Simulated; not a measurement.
Polarisability of the americium ion Am+, [Rn] 5f7 7s1, at imaginary frequency. Calculated with a radial shooting solver on a logarithmic mesh with Libxc functionals: scalar-relativistic Kohn-Sham, LDA (Slater exchange, Perdew-Wang correlation), spin-polarised, spherical densities, finite nucleus; open shells are filled with parallel spins first (spin-orbit coupling, left out, can overturn this in heavy ions); Fermi nuclear charge, rms radius 5.9048 fm. Response by self-consistent Sternheimer equations with the Hartree and adiabatic LDA kernel, the relativistic mass of each level held fixed and spin-orbit coupling left out.

w (hartree),alpha1(iw) (bohr^3)
0.00266,56.36
0.0143,56.00
0.0360,54.13
0.0697,48.95
0.118,39.89
0.186,29.34
0.280,20.50
0.413,14.38
0.605,10.25
0.892,7.205
1.35,4.747
2.12,2.790
3.59,1.385
6.94,0.5188
17.5,0.1156

Static values: alpha1 = 56.37 bohr^3 (8.353 angstrom^3; uncoupled 104.5).

Cost: the calculation behind this took 4.1 s (wall time) on one thread (processor not recorded).
